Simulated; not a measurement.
```yaml
crystal:
  periodic: [false, false, false]
  atoms:
    - {symbol: N, position_ang: [1.171395, -1.321207, 1.515252]}
    - {symbol: C, position_ang: [0.646798, -0.710570, 0.690904]}
    - {symbol: Ge, position_ang: [-0.082252, 0.196308, -0.847364]}
    - {symbol: F, position_ang: [-1.772351, -0.119742, -0.849560]}
    - {symbol: F, position_ang: [0.086309, 1.881512, -0.550731]}
basis:
  gaussian: {orbitals: 6-31G, nuclear_model: gaussian}
magnetization: {spin_polarized: true, initial_magnetization: 1}
hamiltonian: {xc: {name: M06-2X}, pseudopotentials: {relativity: scalar}}
```

```sh
$ dft run in.yaml --threads 2 --pin off --events-out ev --progress --plain --max-ram 32768MiB --backend cpu
```

Problem. How does the program answer? (Best estimate.)

Solution. The calculation gave: The program refused the input.
```
Error: YAML parse error: error: line 12 column 19: hamiltonian.xc: no functional is named "M06-2X"; the names, which are not case-sensitive, are SVWN5, SPW92, PBE, PBE0, PBEsol, revPBE, revPBE0, RPBE, rPW86-PBE, HSE06, wPBEh, LC-wPBE, HISS, HF, BLYP, B3LYP, B3LYP5, BHLYP, CAM-B3LYP, r2SCAN, r2SCANh, r2SCAN0, r2SCAN50, B97, wB97, wB97X, wB97X-V, B97M-V, wB97M-V, B2PLYP, B2GP-PLYP, PBE0-DH, PBE-QIDH
10 |   gaussian: {orbitals: 6-31G, nuclear_model: gaussian}
11 | magnetization: {spin_polarized: true, initial_magnetization: 1}
12 | hamiltonian: {xc: {name: M06-2X}, pseudopotentials: {relativity: scalar}}
```

HSE06 is defined as in plane-wave codes.
